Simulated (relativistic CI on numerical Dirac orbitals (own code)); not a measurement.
## Forbidden lines of Bh X

These numbers are calculated, not measured: Dirac-Coulomb-Breit CI, KLI orbitals optimised for each configuration, QED by a radiative potential, unscaled Slater integrals (own radial code, finite nucleus).

Configuration list (outside the closed core [Kr] 4d10 4f14 5s2): 5p6 5d10 5f12 6s2 6p6, 5p6 5d10 5f14 6s2 6p4, 5p6 5d10 5f13 6s2 6p5, 5p6 5d10 5f12 6s2 6p5 6d, 5p6 5d10 5f13 6s2 6p4 6d, 5p6 5d10 5f14 6s 6p5, 5p6 5d10 5f10 6s2 6p6 6d2, 5p6 5d10 5f14 6p6, 5p6 5d10 5f13 6s2 6p4 7s, 5p6 5d10 5f11 6s2 6p6 6d, 5p6 5d10 5f13 6s 6p6, 5p6 5d10 5f13 6s2 6p4 7p, 5p6 5d10 5f12 6s 6p6 6d, 5p6 5d10 5f11 6s2 6p6 7s, 5p6 5d10 5f12 6s2 6p5 7s, 5p6 5d10 5f11 6s2 6p6 5g, 5p6 5d10 5f13 6s2 6p4 6f, 5p6 5d10 5f12 6s2 6p5 6g, 5p6 5d10 5f13 6s2 6p4 5g, 5p6 5d10 5f12 6s 6p6 6f, 5p6 5d10 5f13 6s2 6p4 6g, 5p6 5d9 5f13 6s2 6p6, 5p6 5d10 5f13 6s 6p5 7p, 5p6 5d10 5f11 6s2 6p6 7d, 5p6 5d10 5f11 6s2 6p6 8s, 5p6 5d10 5f12 6s2 6p5 8s, 5p6 5d10 5f13 6p6 6d, 5p6 5d9 5f14 6s2 6p5, 5p6 5d10 5f13 6p6 7s, 5p5 5d10 5f14 6s 6p6, 5p5 5d9 5f14 6s2 6p6. Levels of other configurations are missing.

| λ vac (nm) | Lower | Upper | Type | A (s⁻¹) | log gf |
| --- | --- | --- | --- | --- | --- |
| 36.613 | 5p6 5d10 5f14 6s2 6p4 3P_2 [1] | 5p6 5d10 5f14 6s2 6p4 1D_2 [25] | E2 | 9.33e+04 | -5.03 |
| 36.613 | 5p6 5d10 5f14 6s2 6p4 3P_2 [1] | 5p6 5d10 5f14 6s2 6p4 1D_2 [25] | M1 | 1.36e+05 | -4.87 |
| 38.305 | 5p6 5d10 5f14 6s2 6p4 3P_2 [1] | 5p6 5d10 5f14 6s2 6p4 3P_1 [24] | E2 | 6.36e+04 | -5.38 |
| 38.305 | 5p6 5d10 5f14 6s2 6p4 3P_2 [1] | 5p6 5d10 5f14 6s2 6p4 3P_1 [24] | M1 | 2.29e+05 | -4.82 |
| 40.234 | 5p6 5d10 5f14 6s2 6p4 1S_0 [2] | 5p6 5d10 5f14 6s2 6p4 1D_2 [25] | E2 | 2.02e+04 | -5.61 |
| 42.286 | 5p6 5d10 5f14 6s2 6p4 1S_0 [2] | 5p6 5d10 5f14 6s2 6p4 3P_1 [24] | M1 | 7.28e+04 | -5.23 |
| 47.735 | 5p6 5d10 5f13 6s2 6p5 3F_3 [7] | 5p6 5d10 5f14 6s2 6p4 1D_2 [25] | E2 | 7.58e+03 | -5.89 |
| 60.179 | 5p6 5d10 5f14 6s2 6p4 3P_2 [1] | 5p6 5d10 5f12 6s2 6p6 1D_2 [22] | M1 | 4.72e+02 | -6.89 |
| 67.768 | 5p6 5d10 5f14 6s2 6p4 3P_2 [1] | 5p6 5d10 5f12 6s2 6p6 3P_1 [20] | M1 | 6.46e+02 | -6.87 |
| 122.70 | 5p6 5d10 5f13 6s2 6p5 3G_5 [5] | 5p6 5d10 5f12 6s2 6p6 3F_4 [15] | M1 | 1.58e+02 | -6.49 |
| 162.51 | 5p6 5d10 5f12 6s2 6p6 3P_1 [20] | 5p6 5d10 5f12 6s2 6p6 1S_0 [23] | M1 | 3.21e+03 | -5.90 |
| 162.90 | 5p6 5d10 5f12 6s2 6p6 3H_6 [11] | 5p6 5d10 5f12 6s2 6p6 1I_6 [19] | M1 | 2.65e+02 | -5.86 |
| 192.40 | 5p6 5d10 5f13 6s2 6p5 3G_5 [5] | 5p6 5d10 5f12 6s2 6p6 3F_4 [12] | M1 | 1.74e+02 | -6.06 |
| 219.99 | 5p6 5d10 5f12 6s2 6p6 3F_3 [16] | 5p6 5d10 5f12 6s2 6p6 1D_2 [22] | M1 | 8.81e+02 | -5.50 |
| 255.99 | 5p6 5d10 5f13 6s2 6p5 3G_5 [5] | 5p6 5d10 5f13 6s2 6p5 3G_4 [9] | M1 | 7.08e+02 | -5.20 |
| 275.90 | 5p6 5d10 5f13 6s2 6p5 1F_3 [4] | 5p6 5d10 5f13 6s2 6p5 3F_2 [8] | M1 | 5.31e+02 | -5.52 |
| 276.07 | 5p6 5d10 5f12 6s2 6p6 3H_5 [14] | 5p6 5d10 5f12 6s2 6p6 3H_4 [21] | M1 | 9.77e+02 | -5.00 |
| 321.89 | 5p6 5d10 5f12 6s2 6p6 3F_4 [12] | 5p6 5d10 5f12 6s2 6p6 3F_3 [16] | M1 | 4.33e+02 | -5.33 |
| 322.16 | 5p6 5d10 5f12 6s2 6p6 3H_6 [11] | 5p6 5d10 5f12 6s2 6p6 3H_5 [14] | M1 | 7.62e+02 | -4.88 |
| 335.86 | 5p6 5d10 5f13 6s2 6p5 3F_4 [3] | 5p6 5d10 5f13 6s2 6p5 3F_3 [7] | M1 | 4.50e+02 | -5.27 |

Terms are leading LS components. Brackets give the number of a level in order of energy, since labels repeat. The list gives strong lines, with weight on those to low levels, among the lowest 400 of 9998 levels, so that lines to higher ones, which can be the strongest, are missing. Levels whose partners in the same complex of configurations lie outside the list can be far off, and so can their lines. Rates are taken at the computed energies, electric ones in the length gauge.

At this charge transitions that keep the count of f electrons are usually good to a few per cent. Terms inside the open d or f shell come out 10 to 20 % too wide with unscaled integrals. Levels and lines within the n = 5 or 6 shells can be off by up to 10 % or somewhat more, and those that change n by about 2 %, since core polarisation is missing. Levels that differ in their count of f electrons can be misplaced by several ten thousand cm⁻¹, since the correlation energy of f electrons is missing or only estimated; rates across such gaps can be off by orders of magnitude. The computed lowest level isn't the tabulated ground level, which NIST ASD gives as 5f12 3H6; for such ions that label comes from theory and may be the wrong one.

LS names give the leading component of a level, which can be under half, so a name can repeat, a term be missing and a line seem to break the LS rules.

The run behind this took 30 s on one thread (processor not recorded).
